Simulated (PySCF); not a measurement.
PySCF input (M06-2X/def2-TZVPD):

```python
from pyscf import gto, scf, dft

mol = gto.M(
    atom='''
    C     1.28265222    0.82069459   -1.03248545
    Si    0.09716753    0.03097980   -0.01004530
    O    -0.52370021   -1.35853633   -0.76341747
    O    -1.19796084    1.07384487    0.33558424
    O     0.40245126   -0.58049345    1.53493315
    H     1.61588884    1.82973172   -0.79306542
    H     2.05624026    0.22810124   -1.51916842
    H    -0.49802104   -1.18730411   -1.71007525
    H    -1.28706691    1.65594518   -0.42556368
    H    -0.38962176   -0.96287927    1.92662024
    ''',
    basis='def2-tzvpd',
    charge=-1,
    spin=0,
    verbose=4,
)

mf = dft.RKS(mol, xc='m062x').density_fit(auxbasis='def2-universal-jkfit')
mf.grids.level = 4
mf.conv_tol = 1e-9
mf.max_cycle = 100
mf.max_memory = 1500
mf.kernel()
if not mf.converged:
    mf = mf.newton()
    mf.kernel(mf.make_rdm1())
mf.analyze()
```

Output:

```
PySCF version 2.14.0

[INPUT] verbose = 4
[INPUT] num. atoms = 10
[INPUT] num. electrons = 50
[INPUT] charge = -1
[INPUT] spin (= nelec alpha-beta = 2S) = 0
[INPUT] symmetry False subgroup None
[INPUT] Mole.unit = angstrom
[INPUT] Symbol           X                Y                Z      unit          X                Y                Z       unit  Magmom
[INPUT]  1 C      1.282652220000   0.820694590000  -1.032485450000 AA    2.423861408865   1.550888007012  -1.951114728098 Bohr   0.0
[INPUT]  2 Si     0.097167530000   0.030979800000  -0.010045300000 AA    0.183620019900   0.058543337394  -0.018982865839 Bohr   0.0
[INPUT]  3 O     -0.523700210000  -1.358536330000  -0.763417470000 AA   -0.989649968277  -2.567261593972  -1.442649937008 Bohr   0.0
[INPUT]  4 O     -1.197960840000   1.073844870000   0.335584240000 AA   -2.263817895554   2.029272704569   0.634162305320 Bohr   0.0
[INPUT]  5 O      0.402451260000  -0.580493450000   1.534933150000 AA    0.760522659886  -1.096973637604   2.900603273016 Bohr   0.0
[INPUT]  6 H      1.615888840000   1.829731720000  -0.793065420000 AA    3.053587355341   3.457691832229  -1.498676442663 Bohr   0.0
[INPUT]  7 H      2.056240260000   0.228101240000  -1.519168420000 AA    3.885730937704   0.431048872274  -2.870812250888 Bohr   0.0
[INPUT]  8 H     -0.498021040000  -1.187304110000  -1.710075250000 AA   -0.941123369871  -2.243679594470  -3.231573874897 Bohr   0.0
[INPUT]  9 H     -1.287066910000   1.655945180000  -0.425563680000 AA   -2.432203963890   3.129282867494  -0.804198803762 Bohr   0.0
[INPUT] 10 H     -0.389621760000  -0.962879270000   1.926620240000 AA   -0.736278418571  -1.819578111321   3.640784599644 Bohr   0.0

nuclear repulsion = 250.274701318198
number of shells = 95
number of NR pGTOs = 341
number of NR cGTOs = 245
basis = def2-tzvpd
ecp = {}

******** <class 'pyscf.df.df_jk.DFRKS'> ********
method = DFRKS
initial guess = minao
damping factor = 0
level_shift factor = 0
DIIS = <class 'pyscf.scf.diis.CDIIS'>
diis_start_cycle = 1
diis_space = 8
diis_damp = 0
SCF conv_tol = 1e-09
SCF conv_tol_grad = None
SCF max_cycles = 100
direct_scf = False
XC library pyscf.dft.libxc version 7.1.2
    S. Lehtola, C. Steigemann, M. J. T. Oliveira, and M. A. L. Marques,  SoftwareX 7, 1–5 (2018)
XC functionals = m062x
    Y. Zhao and D. G. Truhlar,  Theor. Chem. Acc. 120, 215 (2008)
    Y. Zhao and D. G. Truhlar,  Theor. Chem. Acc. 120, 215 (2008)
radial grids:
    Treutler-Ahlrichs [JCP 102, 346 (1995); DOI:10.1063/1.469408] (M4) radial grids

becke partition: Becke, JCP 88, 2547 (1988); DOI:10.1063/1.454033
pruning grids: <function nwchem_prune>
grids dens level: 4
symmetrized grids: False
atomic radii adjust function: <function treutler_atomic_radii_adjust>
small_rho_cutoff = 0
Set gradient conv threshold to 3.16228e-05
Initial guess from minao.
tot grids = 220848
******** <class 'pyscf.df.df.DF'> ********
auxbasis = def2-universal-jkfit
[...]
cycle= 11 E= -556.448773771586  delta_E= -3.09e-10  |g|= 6.05e-06  |ddm|= 0.00035
  HOMO = -0.0375866964204121  LUMO = 0.12739090387942  gap/eV = 4.48927
Extra cycle  E= -556.44877377161  delta_E= -2.43e-11  |g|= 5.18e-06  |ddm|= 9.54e-05
converged SCF energy = -556.44877377161
**** SCF Summaries ****
Total Energy =                        -556.448773771609922
Nuclear Repulsion Energy =             250.274701318197884
One-electron Energy =                -1275.315085310227005
Two-electron Energy =                  468.591610220419113
Two-electron Coulomb Energy =          522.845722166220298
DFT Exchange-Correlation Energy =      -54.254111945801171
HOMO-LUMO gap [eV] =                     4.489269166411990
**** MO energy ****
MO #1   energy= -66.8390261417257  occ= 2
MO #2   energy= -19.4372741352654  occ= 2
MO #3   energy= -19.4366609388662  occ= 2
MO #4   energy= -19.4365738380988  occ= 2
MO #5   energy= -10.2770514718837  occ= 2
MO #6   energy= -5.36973837255111  occ= 2
MO #7   energy= -3.68210448669936  occ= 2
MO #8   energy= -3.68195990401109  occ= 2
MO #9   energy= -3.67962899565653  occ= 2
MO #10  energy= -0.952683915886085 occ= 2
MO #11  energy= -0.923409401984863 occ= 2
MO #12  energy= -0.920530905573041 occ= 2
MO #13  energy= -0.527590127067029 occ= 2
MO #14  energy= -0.441588700833435 occ= 2
MO #15  energy= -0.39289134206754  occ= 2
MO #16  energy= -0.387699765411233 occ= 2
MO #17  energy= -0.317373451494715 occ= 2
MO #18  energy= -0.282650510275628 occ= 2
MO #19  energy= -0.262259379646745 occ= 2
MO #20  energy= -0.252588211674763 occ= 2
MO #21  energy= -0.238341833905822 occ= 2
MO #22  energy= -0.228101366445834 occ= 2
MO #23  energy= -0.200732439872646 occ= 2
MO #24  energy= -0.183707574383331 occ= 2
MO #25  energy= -0.0375866964204121 occ= 2
MO #26  energy= 0.12739090387942   occ= 0
MO #27  energy= 0.155323042024803  occ= 0
MO #28  energy= 0.157010055438797  occ= 0
MO #29  energy= 0.176590995592363  occ= 0
MO #30  energy= 0.192062466613644  occ= 0
MO #31  energy= 0.198569757447998  occ= 0
MO #32  energy= 0.203743852355033  occ= 0
MO #33  energy= 0.210386586273423  occ= 0
MO #34  energy= 0.215185312812382  occ= 0
MO #35  energy= 0.23801064940359   occ= 0
MO #36  energy= 0.251769646548691  occ= 0
MO #37  energy= 0.264092063835026  occ= 0
MO #38  energy= 0.270762043366862  occ= 0
MO #39  energy= 0.277189767181699  occ= 0
MO #40  energy= 0.277907371541461  occ= 0
MO #41  energy= 0.288042652698773  occ= 0
MO #42  energy= 0.300922602938757  occ= 0
MO #43  energy= 0.309640911169165  occ= 0
MO #44  energy= 0.313811779141008  occ= 0
MO #45  energy= 0.359458026419803  occ= 0
MO #46  energy= 0.36609698944028   occ= 0
MO #47  energy= 0.366597344848459  occ= 0
MO #48  energy= 0.38276428813901   occ= 0
MO #49  energy= 0.392920604989208  occ= 0
MO #50  energy= 0.414324081489912  occ= 0
MO #51  energy= 0.414943301726952  occ= 0
MO #52  energy= 0.416749882236481  occ= 0
MO #53  energy= 0.427347229862455  occ= 0
MO #54  energy= 0.437389357225427  occ= 0
MO #55  energy= 0.439244351415293  occ= 0
MO #56  energy= 0.44570133610253   occ= 0
MO #57  energy= 0.449678808055937  occ= 0
MO #58  energy= 0.457033628837105  occ= 0
MO #59  energy= 0.462296372657037  occ= 0
MO #60  energy= 0.467581058666538  occ= 0
MO #61  energy= 0.469184905710953  occ= 0
MO #62  energy= 0.473580546687364  occ= 0
MO #63  energy= 0.487186710483436  occ= 0
MO #64  energy= 0.49628849336444   occ= 0
MO #65  energy= 0.503482180741162  occ= 0
MO #66  energy= 0.514741332089568  occ= 0
MO #67  energy= 0.518344541074664  occ= 0
MO #68  energy= 0.539478235714923  occ= 0
MO #69  energy= 0.548910332068727  occ= 0
MO #70  energy= 0.549294579395015  occ= 0
MO #71  energy= 0.563394531186205  occ= 0
MO #72  energy= 0.581541932326773  occ= 0
MO #73  energy= 0.586434536412975  occ= 0
MO #74  energy= 0.602058106723243  occ= 0
MO #75  energy= 0.61234773205477   occ= 0
MO #76  energy= 0.625366141976249  occ= 0
MO #77  energy= 0.629869149402436  occ= 0
MO #78  energy= 0.636719431931464  occ= 0
MO #79  energy= 0.665759026987009  occ= 0
MO #80  energy= 0.676462295029008  occ= 0
MO #81  energy= 0.69204556323605   occ= 0
MO #82  energy= 0.707962785906136  occ= 0
MO #83  energy= 0.715667178243359  occ= 0
MO #84  energy= 0.717550700852726  occ= 0
MO #85  energy= 0.73141066733382   occ= 0
MO #86  energy= 0.745662569549252  occ= 0
MO #87  energy= 0.759527852194055  occ= 0
MO #88  energy= 0.76904684958643   occ= 0
MO #89  energy= 0.777938374828041  occ= 0
MO #90  energy= 0.793659441778845  occ= 0
MO #91  energy= 0.829433913115765  occ= 0
MO #92  energy= 0.830395822222403  occ= 0
MO #93  energy= 0.841996144326224  occ= 0
MO #94  energy= 0.851137706851723  occ= 0
MO #95  energy= 0.86522759207492   occ= 0
MO #96  energy= 0.883697784661826  occ= 0
MO #97  energy= 0.890904136309437  occ= 0
MO #98  energy= 0.902370491594569  occ= 0
MO #99  energy= 0.938488189756464  occ= 0
MO #100 energy= 0.941691087210923  occ= 0
MO #101 energy= 0.955205021002828  occ= 0
MO #102 energy= 0.962571559789784  occ= 0
MO #103 energy= 0.983539504496694  occ= 0
MO #104 energy= 0.985128728656017  occ= 0
MO #105 energy= 1.01573089453021   occ= 0
MO #106 energy= 1.03396651905588   occ= 0
MO #107 energy= 1.07267921746408   occ= 0
[...]
```

It need not be the lowest isomer of its formula. Whether it binds its extra electron was not tested at this geometry.
